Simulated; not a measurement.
Se, configuration [Ar] 3d10 4s1 4p4 5p1 (not the ground configuration). Calculated with a radial shooting solver on a logarithmic mesh with Libxc functionals: scalar-relativistic Kohn-Sham, LDA (Slater exchange, Perdew-Wang correlation), spin-unpolarised, spherical densities, finite nucleus; Fermi nuclear charge, rms radius 4.14 fm.

Local quantities along the radius. ELF = 1/(1 + alpha^2) is the electron localisation function; alpha = (tau - tau_W)/tau_unif compares the Pauli kinetic energy density with that of the uniform gas; -r V(r) is the screened charge that the Kohn-Sham potential presents (atomic units); r v_xc is r times the local exchange-correlation potential (hartree bohr). tau is taken from the large components.

r (bohr),ELF,alpha,-r V(r),r v_xc
0.001479,1.000,0.01914,33.79,-0.04546
0.001722,1.000,0.01911,33.76,-0.05247
0.002021,1.000,0.01921,33.71,-0.06096
0.002352,1.000,0.01945,33.67,-0.07021
0.002738,1.000,0.01984,33.61,-0.08077
0.003214,1.000,0.02045,33.54,-0.09347
0.003741,1.000,0.02125,33.47,-0.1072
0.004355,1.000,0.02230,33.38,-0.1227
0.005111,0.999,0.02377,33.27,-0.1411
0.00595,0.999,0.02558,33.15,-0.1606
0.006927,0.999,0.02793,33.01,-0.1824
0.008128,0.999,0.03120,32.84,-0.2076
0.009463,0.999,0.03533,32.65,-0.2338
0.0111,0.998,0.04123,32.42,-0.2636
0.01293,0.998,0.04899,32.16,-0.2937
0.01505,0.996,0.05989,31.87,-0.3251
0.01766,0.994,0.07665,31.52,-0.3589
0.02056,0.990,0.1006,31.14,-0.3907
0.02394,0.981,0.1376,30.71,-0.4214
0.02809,0.961,0.2003,30.20,-0.4510
0.0327,0.918,0.2985,29.66,-0.4756
0.03807,0.826,0.4596,29.05,-0.4961
0.04467,0.653,0.7296,28.33,-0.5140
0.05201,0.460,1.083,27.58,-0.5301
0.06054,0.330,1.426,26.75,-0.5502
0.07105,0.297,1.537,25.79,-0.5826
0.08271,0.366,1.317,24.81,-0.6281
0.09629,0.512,0.9765,23.74,-0.6858
0.113,0.674,0.6962,22.53,-0.7514
0.1315,0.766,0.5522,21.30,-0.8073
0.1531,0.790,0.5154,20.01,-0.8470
0.1797,0.732,0.6058,18.59,-0.8646
0.2092,0.561,0.8853,17.19,-0.8601
0.2455,0.329,1.427,15.66,-0.8497
0.2858,0.244,1.760,14.19,-0.8632
0.3327,0.329,1.428,12.70,-0.9191
0.3905,0.547,0.9091,11.14,-1.009
0.4546,0.709,0.6403,9.695,-1.089
0.5292,0.772,0.5434,8.334,-1.137
0.621,0.762,0.5582,7.049,-1.138
0.723,0.682,0.6828,5.997,-1.092
0.8417,0.509,0.9814,5.100,-1.013
0.9877,0.284,1.587,4.301,-0.9203
1.15,0.177,2.156,3.660,-0.8560
1.339,0.212,1.927,3.126,-0.8364
1.571,0.407,1.207,2.656,-0.8493
1.829,0.610,0.8003,2.276,-0.8610
2.129,0.683,0.6807,1.949,-0.8494
2.498,0.632,0.7637,1.653,-0.8030
2.908,0.443,1.121,1.408,-0.7289
3.386,0.154,2.344,1.190,-0.6373
3.973,0.023,6.545,0.9952,-0.5488
4.626,0.010,9.932,0.8662,-0.5108
5.428,0.033,5.424,0.7967,-0.5323
6.319,0.128,2.615,0.7591,-0.5745
7.357,0.221,1.879,0.7206,-0.6043
8.633,0.230,1.828,0.6670,-0.6047
10.05,0.179,2.142,0.5984,-0.5691
11.7,0.103,2.947,0.5113,-0.4999
13.73,0.039,4.961,0.4037,-0.4004
15.98,0.010,9.870,0.2965,-0.2957
18.61,0.002,24.09,0.1976,-0.1974
21.84,0.000,78.12,0.1144,-0.1144

On this mesh the ELF has minima near r = 0.071, 0.29, 1.1, 4.6 bohr, which separate the shells, and maxima near 0.0017 (1.00), 0.15 (0.79), 0.53 (0.77), 2.1 (0.68), 8.6 (0.23).

The run behind this took 0.09 s on one thread of Arm Neoverse V2. The host was shared with other jobs, which can slow a run.
